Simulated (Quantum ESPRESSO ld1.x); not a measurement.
Task: Species: Cm4+. Configuration: [Hg] 5f6 6p5 6d1 (not the ground configuration). All-electron calculation, Dirac Kohn-Sham, OLYP, spin-unpolarised, spherical densities, point nucleus; open shells are shared between the two j in proportion to 2j + 1. Program: ld1.x of Quantum ESPRESSO 7.5. Some entries of the table are withheld. Estimate them.

orbital,occ.,eigenvalue (hartree),<1/r> (bohr^-1)
1s1/2,2,-4728.75,133.4
2s1/2,2,-899.433,(1)
2p1/2,2,-868.166,33.85
2p3/2,4,-693.854,23.94
3s1/2,2,-231.512,12.30
3p1/2,2,-217.377,12.18
3p3/2,4,-176.745,9.547
3d3/2,4,-154.913,9.454
3d5/2,6,-146.876,8.949
4s1/2,2,-61.7629,5.275
4p1/2,2,-55.3308,5.156
4p3/2,4,-44.4971,4.252
4d3/2,4,-34.4248,4.079
4d5/2,6,-32.4621,3.901
4f5/2,6,-19.1867,3.651
4f7/2,8,-18.6559,3.585
5s1/2,2,-15.3254,2.373
5p1/2,2,-12.7476,2.259
5p3/2,4,-10.0383,1.919
5d3/2,4,(2),(3)
5d5/2,6,(4),(5)
6s1/2,2,-3.56416,1.023
6p1/2,1.66667,-2.76880,0.9221
6p3/2,3.33333,-2.27227,0.7884
5f5/2,2.57143,-1.81829,(6)
5f7/2,3.42857,-1.76040,(7)
6d3/2,0.4,-1.32681,0.5967
6d5/2,0.6,-1.27763,0.5736
7s1/2,0,(8),0.4421
7p1/2,0,-1.01407,0.3888
7p3/2,0,-0.91813,0.3516

Result: 
(1) 2s1/2 <1/r> (bohr^-1): 34.01
(2) 5d3/2 eigenvalue (hartree): -6.28290
(3) 5d3/2 <1/r> (bohr^-1): 1.703
(4) 5d5/2 eigenvalue (hartree): -5.87592
(5) 5d5/2 <1/r> (bohr^-1): 1.635
(6) 5f5/2 <1/r> (bohr^-1): 1.169
(7) 5f7/2 <1/r> (bohr^-1): 1.143
(8) 7s1/2 eigenvalue (hartree): -1.22173

Time and hardware: the run behind this needed 0.92 s of wall time on one thread (processor not recorded).
